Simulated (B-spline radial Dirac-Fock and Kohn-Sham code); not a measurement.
**Ionisation of each subshell: Md⁹²⁺**

System: mendelevium as Md⁹²⁺ in the configuration [He] 2s2 2p5; nuclear rms radius 5.8921 fm (A = 258).

The run's input, task.json:

```json
{"items": [{
  "Z": 101,
  "q": 92,
  "cfg": [[1, 0, 2], [2, 0, 2], [2, 1, 5]],
  "A": 258,
  "rrms": 5.8921,
  "do": ["binding"]
}]}
```

Command: `python xray_run.py task.json out`

Method: Dirac-Fock ΔSCF + Breit + QED. Computed with a radial atomic solver. Electron correlation is not included. Energies are counted from the vacuum level.

All terms are in eV, carry their sign (relaxation lowers the binding energy) and add up to the binding energy; ⟨r⟩ is the mean radius of the orbital in the initial state.

| subshell | −ε (Koopmans) | relaxation | Gaunt | retardation | QED | binding energy | ⟨r⟩ (bohr) |
| --- | --- | --- | --- | --- | --- | --- | --- |
| K (1s) | 157685.1 | -27.69 | -663.36 | 50.97 | -362.08 | 156683.0 | 0.012 |
| L1 (2s) | 38715.2 | -3.09 | -82.27 | 5.73 | -66.88 | 38568.7 | 0.048 |
| L2,3 (2p) | 33727.8 | -3.47 | -98.73 | 18.11 | -10.73 | 33633.0 | 0.049 |

For the deepest level, K (1s), the Breit terms make up -0.391 % of the binding energy, QED -0.231 % and orbital relaxation -0.018 %.

Going to the tabulated ground configuration of the next ion removes an electron from L2,3 (2p), computed at 33633.0 eV. NIST lists 31500 ± 400 eV as the ionisation energy of this species (theoretical), -2132.96 eV from the computed value. Where a p, d or f shell is open in either ion the computed value averages over both j values and all terms, while the table refers to the lowest levels; that difference holds spin-orbit splitting (largest in heavy or highly charged ions), term energies where several electrons share open shells, and correlation, and it can reach 10 % or more.
